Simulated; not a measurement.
Program: an electronic-structure code. Geometries: PBE0-D4/def2-TZVP. ΔE: electronic, gas phase. CBS: MP2 limit from def2 TZ/QZ plus the TZ coupled-cluster correction, frozen cores. This one scheme is used for every species. DFT in def2-TZVPP. B3LYP here is the variant with VWN-RPA as its local correlation; programs differ in this. def2 core potentials past Kr. For Te outer-core shells are correlated without core-valence functions, which leaves a few kJ/mol of doubt a bond. One conformer a species, not always the lowest.

Consider the formal exchange of groups at a Te–C bond: `O=C(O)[TeH]` + `C=NC` → `C=NC[TeH]` + `O=CO`.

`O=C(O)[TeH]`:

Cartesian coordinates in Å:
```
O -0.005 0.166 -1.364
C 0.166 0.151 -0.186
O 1.134 0.820 0.457
Te -0.987 -0.919 1.257
H 1.644 1.298 -0.216
H -1.952 -1.515 0.053
```

`C=NC`:

Z-matrix (Å, degrees):
```
C
N 1 1.439
H 1 1.093 2 109.0
H 1 1.093 2 109.1 3 116.1
H 1 1.100 2 113.7 3 -121.9
C 2 1.257 1 117.9 3 121.5
H 6 1.090 2 119.4 1 -179.9
H 6 1.100 2 123.2 1 0.1
```

`C=NC[TeH]`:

Z-matrix (Å, degrees):
```
C
N 1 1.421
Te 1 2.193 2 121.4
H 1 1.090 2 109.2 3 123.0
H 1 1.092 2 109.1 3 -120.2
C 2 1.255 1 123.2 3 -2.8
H 3 1.658 1 93.6 2 76.3
H 6 1.098 2 122.8 1 0.8
H 6 1.089 2 118.8 1 -179.7
```

`O=CO`:

Cartesian coordinates in Å:
```
O 0.112 -0.338 -1.287
C -0.340 -0.135 -0.201
O 0.351 0.320 0.847
H -1.389 -0.295 0.087
H 1.266 0.448 0.555
```

Q: Is it downhill or uphill in electronic energy at CCSD(T)/CBS, and by how much? (An estimate is asked.)

A: The calculation gave: Uphill: ΔE = +6.7 kJ/mol.

Q: What do these levels give: PBE-D4, r2SCAN-D4, PBE0-D4, B3LYP-D4, ωB97M-V, r2SCAN, PBE0, HF/def2-TZVPP, MP2/def2-TZVPP, CCSD/def2-TZVPP, HF/CBS(def2), MP2/CBS(def2)? (Best estimate.)

A: the program gave: PBE-D4 11.7, r2SCAN-D4 15.3, PBE0-D4 9.9, B3LYP-D4 11.8, ωB97M-V 11.8, r2SCAN 15.9, PBE0 12.0, HF/def2-TZVPP 11.9, MP2/def2-TZVPP 5.8, CCSD/def2-TZVPP 8.6, HF/CBS(def2) 12.3, MP2/CBS(def2) 4.3 kJ/mol.

Largest T1 diagnostic among the species: 0.016.

The D4 term adds −3.8 kJ/mol with B3LYP and −2.1 kJ/mol with PBE0; it sums over pairs of atoms, weighted by their polarisabilities, and B3LYP, whose exchange is more repulsive, gets the larger term. In def2-TZVPP, CCSD(T) changes the Hartree–Fock value by −3.6 kJ/mol (the triples alone add −0.3 kJ/mol) and MP2 changes it by −6.1 kJ/mol.

Wall-clock times of runs on species here (5 to 9 atoms): PBE-D4/def2-TZVPP single point (4 runs), 1.2 to 2.1 s each on 2 to 4 threads; B3LYP-D4/def2-TZVPP single point (4 runs), 1.9 to 4.2 s each on 2 to 4 threads; r2SCAN-D4/def2-TZVPP single point (4 runs), 2.2 to 4.5 s each on 2 to 4 threads; wB97M-V/def2-TZVPP single point (4 runs), 4.5 to 11 s each on 2 to 4 threads; PBE0-D4/def2-TZVP relaxation (4 runs), 11 to 25 s each on 2 to 4 threads; PBE0-D4/def2-TZVP vibrational analysis (3 runs), 51 to 69 s each on 2 threads. They ran on various AMD EPYC, Arm Neoverse and Intel Xeon processors (where recorded). Some hosts were shared with other jobs. The program was a development build.
